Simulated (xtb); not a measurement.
The aim was a calculation of H2Cl2Si (SMILES Cl[SiH2]Cl), singlet, geometry from GFN2-xTB with GFN2-xTB in xtb 6.7.1.

The xtb input:
```
$ xtb mol.xyz --gfn 2 --chrg 0 --uhf 0 --json

# file mol.xyz
5

Si   -0.02936543   -0.75380550    0.03346055
Cl    1.65605635    0.34030246    0.02683298
Cl   -0.26866835   -0.57111339    0.01906027
H    -0.09164621   -1.50633088    1.27695919
H    -0.02998600   -1.61594636   -1.13836493
```

The log (banner, timings and long lists left out):

```
 242    -19.1070586  0.160428E+00  0.333E+01    1.62       1.0  T
 243    -18.9469730  0.160086E+00  0.332E+01    1.65       1.0  T
 244    -18.8050245  0.141949E+00  0.332E+01    1.67       1.0  T
 245    -18.6773266  0.127698E+00  0.331E+01    1.68       1.0  T
 246    -18.5374171  0.139909E+00  0.330E+01    1.70       1.0  T
 247    -18.3605883  0.176829E+00  0.329E+01    1.73       1.0  T
 248    -18.1172527  0.243336E+00  0.327E+01    1.76       1.0  T
 249    -17.7792849  0.337968E+00  0.325E+01    1.82       1.0  T
 250    -17.3207173  0.458568E+00  0.321E+01    1.89       1.0  T

   *** convergence criteria cannot be satisfied within 250 iterations ***

         #    Occupation            Energy/Eh            Energy/eV
      -------------------------------------------------------------
         1        2.0000           -1.0546092             -28.6974
       ...           ...                  ...                  ...
         4        2.0000           -0.6297062             -17.1352
         5        2.0000           -0.6171328             -16.7930
         6        2.0000           -0.5944316             -16.1753
         7        2.0000           -0.5029427             -13.6858
         8        2.0000           -0.4814235             -13.1002
         9        2.0000           -0.4812519             -13.0955
        10        2.0000           -0.4376010             -11.9077 (HOMO)
        11                         -0.3681002             -10.0165 (LUMO)
        12                         -0.3498808              -9.5207
        13                         -0.2136056              -5.8125
ERROR STOP

Error termination. Backtrace:
        14                          0.0104006               0.2830
        15                          0.0111015               0.3021
       ...                                ...                  ...
        29                         21.5156585             585.4709
      -------------------------------------------------------------
                  HL-Gap            0.0695008 Eh            1.8912 eV
             Fermi-level           -0.4028506 Eh          -10.9621 eV

########################################################################
[ERROR] Program stopped due to fatal error
-3- Single point calculation terminated
-2- xtb_calculator_singlepoint: Electronic structure method terminated
-1- scf: Self consistent charge iterator did not converge
########################################################################

abnormal termination of xtb
```

Question: Diagnose this run.

Answer: Atom 3 was placed far too close to atom 1. The run doesn't converge: `-1- scf: Self consistent charge iterator did not converge`. Mend: move it back to a bonding distance.
```diff
-Cl   -0.26866835   -0.57111339    0.01906027
+Cl    -1.62471822     0.46414191    -0.06254134
```
The mended run converges to -11.94245 Eh.
